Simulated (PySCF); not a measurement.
Computed with B3LYP-D3(BJ)/def2-TZVP // r2SCAN-D4/def2-SVP (PySCF). Gas-phase values, no solvent. One relaxed conformer stands for a flexible species; it need not be the lowest. B3LYP has the VWN-RPA correlation part, as in Gaussian. 

Reference species: [Hf(OCH3)3(Cl)] (neutral, multiplicity 1).

```yaml
coordination_number: 4
mean_distance_from_the_central_atom_to_its_bonded_neighbours: 2.043 Å
charge on the central atom (Mulliken): 1.44 e
```

Changed species: [Hf(OCH3)3(OH)] (Y = OH; the reference has Y = Cl).

Task: Predict the effect on the coordination number, mean distance from the central atom to its bonded neighbours and charge on the central atom (Mulliken).

Result: the coordination number is nearly the same; the mean distance from the central atom to its bonded neighbours drops by 0.102 Å, to 1.941 Å; the charge on the central atom (Mulliken) rises by 0.08 e, to 1.52 e.
